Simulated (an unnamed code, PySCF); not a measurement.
CH7ClOSi3, SMILES Cl[Si@@H]1OC[SiH2][SiH2]1.

The structure is a stationary point at PBE0-D3(BJ)/def2-SVP. The structure was generated by enumeration; whether it is a known compound was not checked. One conformer was computed; it need not be the lowest.

Vertical ionisation energy (IE) and electron affinity (EA) in eV. Rows of orbital energies are one-electron estimates. Where ΔSCF, EOM or ADC give a negative EA the extra electron is unbound and the value depends on the basis.

```json
[
 {"level": "−ε(HOMO), −ε(LUMO), M06-2X/def2-TZVP (PySCF)", "IE": "___", "EA": "___"},
 {"level": "−ε(HOMO), −ε(LUMO), PBE/def2-TZVP (PySCF)", "IE": "6.33", "EA": "1.58"},
 {"level": "ΔSCF, CAM-B3LYP/def2-SVPD (unnamed code), final states of multiplicity 2 and 2", "IE": "9.40", "EA": "-0.89"},
 {"level": "ΔSCF, PBE/def2-SVPD (unnamed code), final states of multiplicity 2 and 2", "IE": "8.91", "EA": "-0.54"}
]
```

Question: Complete the blanks. (The exact figures need the calculation; the answer reports its results.)

Answer: 
- −ε(HOMO), −ε(LUMO), M06-2X/def2-TZVP (PySCF), IE: 8.45
- −ε(HOMO), −ε(LUMO), M06-2X/def2-TZVP (PySCF), EA: -0.05

Question: What vertical singlet–triplet gap does ΔSCF give with CAM-B3LYP/def2-SVPD (unnamed code) and with PBE/def2-SVPD (unnamed code)? (Estimate from the structure and the level; the computed values follow.)

Answer: 5.30 and 4.60 eV (triplet above singlet where positive).
